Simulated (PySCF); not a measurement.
# Two probes of the same atoms: core binding energy and nuclear shielding

C7H8FN.
Bonds: N1–C2, C2–C3, C3–C4 (aromatic), C4–C5 (aromatic), C5–C6 (aromatic), C6–C7 (aromatic), C7–F8, C7–C9 (aromatic), C3–C9 (aromatic). Hydrogens: H10, H11 on N1; H12, H13 on C2; H14 on C4; H15 on C5; H16 on C6; H17 on C9.

Binding energies: delta-SCF UKS SCAN, pcX-2 on the ionised atom, pcseg-1 elsewhere, spin-free X2C (PySCF 2.14.0). Shieldings: GIAO PBE0/pcSseg-1, non-relativistic, same geometry.

```csv
atom,isotropic shielding (ppm)
C2,132.5
C3,29.2
C4,56.7
C5,48.0
C6,65.5
C7,13.4
C9,65.0
```

Task: What are the C 1s binding energies of these atoms?

Result: 
```json
{"atom": "C4", "environment": "aromatic CH carbon", "C 1s (eV)": "290.25", "isotropic shielding (ppm)": "56.7"}
{"atom": "C9", "environment": "aromatic CH carbon", "C 1s (eV)": "290.38", "isotropic shielding (ppm)": "65.0"}
{"atom": "C6", "environment": "aromatic CH carbon", "C 1s (eV)": "290.39", "isotropic shielding (ppm)": "65.5"}
{"atom": "C3", "environment": "substituted aromatic carbon", "C 1s (eV)": "290.51", "isotropic shielding (ppm)": "29.2"}
{"atom": "C5", "environment": "aromatic CH carbon", "C 1s (eV)": "290.56", "isotropic shielding (ppm)": "48.0"}
{"atom": "C2", "environment": "sp3 carbon bound to nitrogen", "C 1s (eV)": "291.58", "isotropic shielding (ppm)": "132.5"}
{"atom": "C7", "environment": "aromatic C–F carbon", "C 1s (eV)": "292.65", "isotropic shielding (ppm)": "13.4"}
```

Task: Among the listed atoms, is the one with the highest binding energy also the least shielded?

Result: Yes: C7 has both (292.65 eV, 13.4 ppm).

Over these 7 sites the two quantities correlate at r = -0.10. By binding energy: C4 < C9 ≈ C6 < C3 < C5 < C2 < C7. By shielding: C7 < C3 < C5 < C4 < C9 ≈ C6 < C2.

Spin contamination (⟨S²⟩ against 0.75 for a pure doublet) is marked for C 1s of C7 (0.85), which makes this value less certain. Geometry: PBE0-D3(BJ)/def2-SVP, one conformer, isolated molecule.

Conformer computed: `[NH2:1][CH2:2][c:3]1[cH:4][cH:5][cH:6][c:7]([F:8])[cH:9]1`: N1–C2–C3–C4 -89°, H–N1–C2–C3 -58°, H–N1–C2–C3 58°.

Cost: of two timed runs behind this (inputs of 17 atoms), the shorter took 45 s of wall time and the longer 3.6 min, on one thread (processor not recorded). For example: PBE0/pcSseg-1 NMR shielding, 45 s.
